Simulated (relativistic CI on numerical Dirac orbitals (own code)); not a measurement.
# No LXVII: computed level list

These numbers are calculated, not measured: Dirac-Coulomb-Breit CI, KLI orbitals optimised for each configuration, a model potential for QED, unscaled Slater integrals (own radial code, finite nucleus).

Configurations in the expansion (outside the closed core [Ar] 3d10): 4s2 4p6, 4s2 4p5 4d, 4s2 4p5 4f, 4s 4p6 4d, 4s 4p6 4f, 4s2 4p5 5s, 4p6 4d 4f, 4p6 4d2, 4p5 4d3, 4p5 4d2 4f, 4p5 4d2 5s, 4p6 4f2, 4p5 4d 4f2, 4p5 4f3, 4p5 4f2 5s. Double excitations out of closed p, d and f shells are left out; levels of such configurations are missing from the list, as are those of other unlisted configurations, and high levels can miss mixing partners.

```csv
No.,Configuration,Term,J,E (eV),%,Next component (%),Landé g
1,4s2 4p6,1S,0,0.00,100,,
2,4s2 4p5 4d,3P°,0,251.81,100,,
3,4s2 4p5 4d,3P°,1,261.46,63,34 3D°,1.134
4,4s2 4p5 4d,3F°,3,263.74,55,38 1F°,1.058
5,4s2 4p5 4d,3D°,2,266.21,53,19 3F°,1.060
6,4s2 4p5 4d,3F°,4,361.50,100,,1.239
7,4s2 4p5 4d,1D°,2,365.61,47,43 3P°,1.199
8,4s2 4p5 4d,3D°,3,373.97,70,28 1F°,1.226
9,4s2 4p5 4d,1P°,1,402.08,57,23 3P°,1.005
10,4s2 4p5 4f,3D,1,666.90,100,,0.490
11,4s2 4p5 4f,3G,4,675.85,55,42 1G,1.026
12,4s2 4p5 4f,3D,2,676.37,57,41 3F,0.949
13,4s2 4p5 4f,3F,3,681.29,51,23 3G,0.992
14,4s2 4p5 4f,3G,5,704.41,100,,1.190
15,4s2 4p5 4f,1F,3,709.44,45,41 3D,1.130
16,4s2 4p5 4f,3F,4,715.26,71,25 1G,1.169
17,4s2 4p5 4f,1D,2,716.07,63,22 3D,0.979
18,4s2 4p5 4d,3F°,2,797.30,74,21 1D°,0.755
19,4s2 4p5 4d,3D°,1,827.60,46,40 1P°,0.830
20,4s2 4p5 4d,3P°,2,902.24,46,37 3D°,1.274
21,4s2 4p5 4d,3F°,3,906.27,43,34 1F°,1.100
22,4s 4p6 4d,3D,1,1006.25,100,,0.489
23,4s 4p6 4d,3D,2,1011.67,67,32 1D,1.099
24,4s 4p6 4d,3D,3,1107.22,98,1 4s2 4p5 4f 3F,1.319
25,4s 4p6 4d,1D,2,1120.54,68,32 3D,1.043
26,4s2 4p5 4f,3G,3,1211.68,73,19 1F,0.815
27,4s2 4p5 4f,3F,2,1222.67,44,34 1D,0.879
28,4s2 4p5 4f,3D,3,1246.24,53,30 3F,1.193
29,4s2 4p5 4f,3G,4,1246.91,41,34 1G,1.074
30,4s 4p6 4f,3F°,2,1419.25,100,,0.657
31,4s 4p6 4f,3F°,3,1422.24,70,30 1F°,1.047
32,4s 4p6 4f,3F°,4,1451.07,100,,1.240
33,4s 4p6 4f,1F°,3,1457.25,70,30 3F°,1.017
34,4s2 4p5 5s,3P°,2,1583.87,100,,1.490
35,4s2 4p5 5s,1P°,1,1587.26,66,34 3P°,1.156
36,4p6 4d2,3F,2,2019.71,70,26 1D,0.774
37,4p6 4d2,3P,0,2034.79,65,35 1S,
38,4p6 4d2,3F,3,2121.11,100,,1.073
39,4s2 4p5 5s,3P°,0,2124.23,100,,
40,4s2 4p5 5s,3P°,1,2125.78,66,34 1P°,1.319
41,4p6 4d2,3P,2,2127.72,50,26 1D,1.163
42,4p6 4d2,1G,4,2130.23,76,24 3F,1.049
43,4p6 4d2,3P,1,2130.34,100,,1.491
44,4p6 4d2,3F,4,2227.78,76,24 1G,1.180
45,4p6 4d2,1D,2,2233.45,48,46 3P,1.197
```

Energies count from the lowest computed level; ° marks odd parity.

The mean weight of the leading LS term, summed over parents, in these 45 levels is 71 %, and that of the leading jj configuration (from the same eigenvectors) 99 %, so jj coupling describes them better and the LS labels are nominal.

At this charge energies of transitions that change n are usually good to better than 1 %, and those within a shell (Δn = 0) to a few per cent.

LS names give the leading component of a level, which can be under half, so a name can repeat, a term be missing and a line seem to break the LS rules.

The run behind this took 1.6 s of wall time on one thread of Intel Xeon Platinum 8375C (Ice Lake). The host was shared, so the time is rough.
